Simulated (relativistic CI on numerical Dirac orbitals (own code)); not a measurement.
## Fl XLV: computed level list

Method of calculation: Dirac-Coulomb-Breit CI, separate exchange-only KLI orbitals for each configuration, model QED (radiative potential, 1s self-energy scaled to tabulated hydrogen-like ionisation energies up to Z = 110 and extrapolated), unscaled Slater integrals (own radial code, finite nucleus).

Configurations in the expansion (outside the closed core [Kr] 4d10 4f14): 5s2 5p6 5d2, 5s2 5p6 5d 5f, 5s2 5p5 5d3, 5s2 5p6 5d 5g, 5s2 5p6 5d 6s, 5s2 5p5 5d2 5f, 5s 5p6 5d3, 5s2 5p6 5f 6s, 5s2 5p5 5d2 5g, 5s2 5p6 5d 6p, 5s 5p6 5d2 5f, 5s2 5p6 5f 5g, 5s2 5p6 5d 6d, 5s2 5p5 5d2 6s, 5s 5p6 5d2 5g, 5s2 5p6 5d 6f, 5s2 5p5 5d2 6p, 5s2 5p6 5d 7s, 5s2 5p6 5d 6g, 5s2 5p6 5d 7p, 5s 5p6 5d 5f 6s, 5s2 5p6 5f2, 5s2 5p5 5f3, 5s2 5p6 5g2, 5s2 5p5 5f 5g2, 5s2 5p6 6s2, 5s2 5p5 5f 6s2, 5p6 5d4, 5p5 5d5, 5p5 5d4 5f, 5s2 5p6 5g 6s, 5s2 5p5 5f 5g 6s. Double excitations out of closed p, d and f shells are left out; levels of such configurations are missing from the list, as are those of other unlisted configurations, and high levels can miss mixing partners. These lack a partner that the ground configuration has and come out too high: 5s2 5p5 5d2 5g, 5s 5p6 5d2 5f, 5s2 5p5 5d2 6s, 5s 5p6 5d2 5g, 5s2 5p5 5d2 6p.

The lowest level is 5s2 5p6 5d2 3F_2, with 70 % of that term; Hund's rules for 5s2 5p6 5d2 give 3F with J = 2, in agreement.

```
No.  Configuration  Term  J   E (eV)    %  Landé g         jj configuration (%)
  1    5s2 5p6 5d2    3F  2    0.000   70    0.778                 5d3/2^2 (99)
  2    5s2 5p6 5d2    3P  0    7.908   66                          5d3/2^2 (99)
  3    5s2 5p6 5d2    3F  3   44.790  100    1.079            5d3/2 5d5/2 (100)
  4    5s2 5p6 5d2    3P  2   48.207   50    1.170             5d3/2 5d5/2 (99)
  5    5s2 5p6 5d2    3P  1   49.473   99    1.497             5d3/2 5d5/2 (99)
  6    5s2 5p6 5d2    1G  4   49.705   75    1.057             5d3/2 5d5/2 (99)
  7    5s2 5p6 5d2    3F  4   92.373   75    1.183                 5d5/2^2 (99)
  8    5s2 5p6 5d2    1D  2   95.187   47    1.205                 5d5/2^2 (99)
  9    5s2 5p6 5d2    1S  0  103.558   66                          5d5/2^2 (99)
 10    5s2 5p5 5d3   3D°  2  174.590   28    1.094         5p3/2^3 5d3/2^3 (98)
 11    5s2 5p5 5d3   5D°  1  177.022   25    1.031         5p3/2^3 5d3/2^3 (96)
 12    5s2 5p5 5d3   3P°  0  177.584   49                  5p3/2^3 5d3/2^3 (99)
 13    5s2 5p5 5d3   3F°  3  179.117   26    1.066         5p3/2^3 5d3/2^3 (99)
 14    5s2 5p5 5d3   5F°  3  215.173   37    1.277   5p3/2^3 5d3/2^2 5d5/2 (98)
 15    5s2 5p5 5d3   5S°  2  217.453   26    1.513   5p3/2^3 5d3/2^2 5d5/2 (98)
 16    5s2 5p5 5d3   5G°  4  217.787   30    1.189   5p3/2^3 5d3/2^2 5d5/2 (99)
 17    5s2 5p5 5d3   5D°  2  219.939   37    1.101   5p3/2^3 5d3/2^2 5d5/2 (97)
 18    5s2 5p5 5d3   5D°  1  220.211   41    1.013   5p3/2^3 5d3/2^2 5d5/2 (99)
 19    5s2 5p5 5d3   5D°  0  221.238   40            5p3/2^3 5d3/2^2 5d5/2 (97)
 20    5s2 5p5 5d3   3G°  5  221.276   33    1.143   5p3/2^3 5d3/2^2 5d5/2 (98)
 21    5s2 5p5 5d3   3G°  3  221.615   44    1.028   5p3/2^3 5d3/2^2 5d5/2 (98)
 22    5s2 5p5 5d3   3F°  4  221.634   29    1.085   5p3/2^3 5d3/2^2 5d5/2 (98)
 23    5s2 5p5 5d3   3H°  6  221.846   42    1.109   5p3/2^3 5d3/2^2 5d5/2 (99)
 24    5s2 5p5 5d3   3G°  4  224.694   33    1.097   5p3/2^3 5d3/2^2 5d5/2 (99)
 25    5s2 5p5 5d3   3D°  2  225.156   33    1.205   5p3/2^3 5d3/2^2 5d5/2 (98)
 26    5s2 5p5 5d3   3S°  1  225.172   32    1.617   5p3/2^3 5d3/2^2 5d5/2 (98)
 27    5s2 5p5 5d3   3G°  3  225.963   27    1.141   5p3/2^3 5d3/2^2 5d5/2 (97)
 28    5s2 5p5 5d3   1H°  5  228.607   31    1.071   5p3/2^3 5d3/2^2 5d5/2 (99)
 29    5s2 5p5 5d3   3F°  4  231.335   40    1.195   5p3/2^3 5d3/2^2 5d5/2 (98)
 30    5s2 5p5 5d3   3P°  2  232.738   32    1.229   5p3/2^3 5d3/2^2 5d5/2 (98)
 31    5s2 5p5 5d3   3G°  3  233.916   50    0.872   5p3/2^3 5d3/2^2 5d5/2 (79)
 32    5s2 5p5 5d3   3D°  3  237.232   43    1.215   5p3/2^3 5d3/2^2 5d5/2 (96)
 33    5s2 5p5 5d3   3F°  2  238.414   43    0.838   5p3/2^3 5d3/2^2 5d5/2 (82)
 34    5s2 5p5 5d3   3D°  1  243.120   40    0.781   5p3/2^3 5d3/2^2 5d5/2 (97)
 35    5s2 5p5 5d3   3D°  1  245.198   37    0.895   5p3/2^3 5d3/2^2 5d5/2 (77)
 36    5s2 5p5 5d3   5F°  4  260.555   28    1.263   5p3/2^3 5d3/2 5d5/2^2 (98)
 37    5s2 5p5 5d3   3D°  2  262.511   28    1.289   5p3/2^3 5d3/2 5d5/2^2 (96)
 38  5s2 5p6 5d 5f   3H°  4  262.967   77    0.848             5d3/2 5f5/2 (95)
 39    5s2 5p5 5d3   5G°  5  263.007   45    1.220   5p3/2^3 5d3/2 5d5/2^2 (97)
 40    5s2 5p5 5d3   5G°  6  265.052   49    1.184   5p3/2^3 5d3/2 5d5/2^2 (99)
 41    5s2 5p5 5d3   5D°  3  266.019   21    1.190   5p3/2^3 5d3/2 5d5/2^2 (87)
 42    5s2 5p5 5d3   3D°  2  266.227   33    1.269   5p3/2^3 5d3/2 5d5/2^2 (92)
 43    5s2 5p5 5d3   3G°  4  266.516   35    1.125   5p3/2^3 5d3/2 5d5/2^2 (80)
 44    5s2 5p5 5d3   3P°  1  267.017   62    1.485   5p3/2^3 5d3/2 5d5/2^2 (98)
 45    5s2 5p5 5d3   3I°  7  267.835  100    1.138  5p3/2^3 5d3/2 5d5/2^2 (100)
 46    5s2 5p5 5d3   3F°  4  267.912   41    1.191   5p3/2^3 5d3/2 5d5/2^2 (91)
 47    5s2 5p5 5d3   3G°  5  267.926   39    1.150   5p3/2^3 5d3/2 5d5/2^2 (95)
 48    5s2 5p5 5d3   3D°  3  268.483   49    1.208   5p3/2^3 5d3/2 5d5/2^2 (93)
 49    5s2 5p5 5d3   3G°  5  269.907   52    1.131   5p3/2^3 5d3/2 5d5/2^2 (86)
 50    5s2 5p5 5d3   3F°  3  270.963   33    1.261   5p3/2^3 5d3/2 5d5/2^2 (97)
 51    5s2 5p5 5d3   1G°  4  271.723   38    1.157   5p3/2^3 5d3/2 5d5/2^2 (99)
 52    5s2 5p5 5d3   3H°  6  272.692   69    1.112  5p3/2^3 5d3/2 5d5/2^2 (100)
 53    5s2 5p5 5d3   3D°  1  272.722   56    0.811   5p3/2^3 5d3/2 5d5/2^2 (99)
 54    5s2 5p5 5d3   3P°  0  273.259   78            5p3/2^3 5d3/2 5d5/2^2 (98)
 55  5s2 5p6 5d 5f   3F°  2  273.526   38    0.853             5d3/2 5f5/2 (71)
 56    5s2 5p5 5d3   1D°  2  274.982   35    0.973   5p3/2^3 5d3/2 5d5/2^2 (87)
 57    5s2 5p5 5d3   5P°  3  275.645   22    1.198   5p3/2^3 5d3/2 5d5/2^2 (81)
 58    5s2 5p5 5d3   3P°  2  277.662   23    1.314   5p3/2^3 5d3/2 5d5/2^2 (70)
 59    5s2 5p5 5d3   3F°  4  278.241   48    1.149   5p3/2^3 5d3/2 5d5/2^2 (92)
 60    5s2 5p5 5d3   3G°  5  279.267   39    1.089   5p3/2^3 5d3/2 5d5/2^2 (80)
 61    5s2 5p5 5d3   3P°  1  281.733   37    1.106   5p3/2^3 5d3/2 5d5/2^2 (97)
 62    5s2 5p5 5d3   3F°  3  283.257   37    1.076   5p3/2^3 5d3/2 5d5/2^2 (90)
 63    5s2 5p5 5d3   3D°  2  284.691   39    1.040   5p3/2^3 5d3/2 5d5/2^2 (84)
 64    5s2 5p5 5d3   3F°  3  284.924   31    1.010   5p3/2^3 5d3/2 5d5/2^2 (64)
 65    5s2 5p5 5d3   3D°  2  285.500   44    1.067   5p3/2^3 5d3/2 5d5/2^2 (96)
 66  5s2 5p6 5d 5f   1G°  4  285.567   25    1.023   5p3/2^3 5d3/2 5d5/2^2 (39)
 67    5s2 5p5 5d3   3P°  1  286.751   35    1.055   5p3/2^3 5d3/2 5d5/2^2 (51)
 68    5s2 5p5 5d3   3P°  0  287.770   71            5p3/2^3 5d3/2 5d5/2^2 (82)
 69  5s2 5p6 5d 5f   3G°  3  288.146   34    0.888             5d3/2 5f5/2 (57)
 70    5s2 5p5 5d3   3D°  1  288.338   31    1.077   5p3/2^3 5d3/2 5d5/2^2 (46)
```

Energies count from the lowest computed level; ° marks odd parity. Filled j subshells are mostly left out of the jj labels.

The mean weight of the leading LS term, summed over parents, in these 70 levels is 44 %, and that of the leading jj configuration (from the same eigenvectors) 91 %, so jj coupling describes them better and the LS labels are nominal.

At this charge energies of transitions that change n are usually good to better than 1 %, and those within a shell (Δn = 0) to a few per cent.

LS names give the leading component of a level, which can be under half, so a name can repeat, a term be missing and a line seem to break the LS rules.

Time and hardware: the calculation behind this needed 8.5 s (wall time) on one thread of Intel Xeon Platinum 8488C (Sapphire Rapids). The host was shared with other jobs.
